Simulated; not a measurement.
The gradient vanishes at this geometry of PdH2 (point group C2v).

```xyz
3

Pd     0.0038    -0.0245    -0.8151
H      0.8663     0.0120     0.4117
H     -0.8701     0.0125     0.4035
```
Charge 0, spin multiplicity 1.

**Question.** A frequency calculation with CCSD(T)/def2-TZVP with def2 ECPs, unrestricted, no frozen orbitals as run follows. What does it show?

**Answer.** Minimum. Harmonic wavenumbers (cm⁻¹): 502, 2180, 2254. No other multiplicity that converged ends lower. At this point <S²> of the reference = 0.00. Frozen orbitals beyond the core potentials: 0. Spin–orbit coupling is left out, which matters for heavy atoms.
